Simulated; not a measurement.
Species: Ho13+. Configuration: [Kr] 4d10 4f7 5s1 (not the ground configuration). All-electron calculation, scalar-relativistic Kohn-Sham, PBE, spin-polarised, spherical densities, finite nucleus; open shells are filled with parallel spins first (spin-orbit coupling, left out, can overturn this in heavy ions); Fermi nuclear charge, rms radius 5.2022 fm. Program: a radial shooting solver on a logarithmic mesh with Libxc functionals.

Normalised radial functions P(r) = r R(r), r in bohr:

```
   r/bohr * 4d up, o 4d down, + 4f up (the largest magnitude, 1.41, reaches the edge; | marks zero, & curves that meet)
 0.001663                             &
 0.002481                             &
 0.003701                             &
 0.005521                             &
 0.008237                             &
  0.01229                             &
  0.01833                             +&
  0.02735                             +&
   0.0408                             +   &
  0.06135                             |+      &
  0.09153                             | +          &
   0.1365                             |    +          &
   0.2037                             |        & +
   0.3039                  &          |                  +
   0.4533  &                          |                       +
   0.6763     &                       |                     +
    1.009                   &         |            +
    1.505                           & |   +
    2.245                             &
     3.35                             &
```

4d up: eigenvalue -416.57 eV, 1 radial node at r = 0.250 bohr, <r> = 0.577 bohr, 90 % of the charge inside 0.859 bohr. 4d down: eigenvalue -408.28 eV, 1 radial node at r = 0.250 bohr, <r> = 0.577 bohr, 90 % of the charge inside 0.860 bohr. 4f up: eigenvalue -253.75 eV, 0 radial nodes, <r> = 0.635 bohr, 90 % of the charge inside 1.01 bohr.

Time and hardware: the calculation behind this took 0.19 s (wall time) on one thread (processor not recorded).
